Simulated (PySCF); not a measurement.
Level dependence for `[CH3][Sn]([CH3])([CH3])[C]1=CC=CN=C1`, C8H13NSn

Geometry:
| atom | x (Å) | y (Å) | z (Å) |
| --- | --- | --- | --- |
| C1 | -1.678 | 2.098 | 0.474 |
| Sn2 | -1.214 | 0.048 | 0.008 |
| C3 | -1.942 | -0.451 | -1.956 |
| C4 | -2.039 | -1.303 | 1.467 |
| C5 | 0.932 | -0.155 | 0.031 |
| C6 | 1.786 | 0.919 | -0.246 |
| C7 | 3.166 | 0.728 | -0.223 |
| C8 | 3.652 | -0.544 | 0.080 |
| N9 | 2.863 | -1.580 | 0.350 |
| C10 | 1.547 | -1.381 | 0.324 |
| H11 | -1.314 | 2.765 | -0.323 |
| H12 | -2.766 | 2.230 | 0.564 |
| H13 | -1.206 | 2.393 | 1.422 |
| H14 | -1.513 | 0.231 | -2.704 |
| H15 | -1.653 | -1.480 | -2.215 |
| H16 | -3.039 | -0.371 | -1.993 |
| H17 | -1.825 | -2.345 | 1.188 |
| H18 | -3.130 | -1.176 | 1.526 |
| H19 | -1.605 | -1.107 | 2.458 |
| H20 | 1.383 | 1.911 | -0.477 |
| H21 | 3.856 | 1.548 | -0.434 |
| H22 | 4.732 | -0.730 | 0.107 |
| H23 | 0.935 | -2.262 | 0.559 |

Two-component X2C with spin–orbit coupling, PySCF, PBE0-D3(BJ)/def2-SVP geometry. At PBE/pcSseg-1 (x2c-TZVPall-2c with free s on Sn), spin–orbit X2C: σ(Sn, atom 2), ppm = 3254; σ(C1), ppm = 190.4; Vzz(Sn, atom 2), au = 0.486.

Question: How do these values move with B3LYP; BHandHLYP; KT2; PBE0?

Answer: 
```csv
level,"σ(Sn, atom 2), ppm","σ(C1), ppm","Vzz(Sn, atom 2), au",basis functions
B3LYP,3320,189.7,0.557,304
BHandHLYP,3481,195.3,0.650,304
KT2,3371,193.5,0.529,304
PBE0,3389,195.2,0.573,304
```

σ(Sn, atom 2), ppm: from 3254 (PBE) to 3481 (BHandHLYP). σ(C1), ppm: from 189.7 (B3LYP) to 195.3 (BHandHLYP). Vzz(Sn, atom 2), au: from 0.486 (PBE) to 0.650 (BHandHLYP).

Timing: 5 timed runs behind this (inputs of 23 atoms) took 2.8 to 9 min of wall time each (median 7.7 min), on one thread of Arm Neoverse V2. The hosts were shared with other jobs.
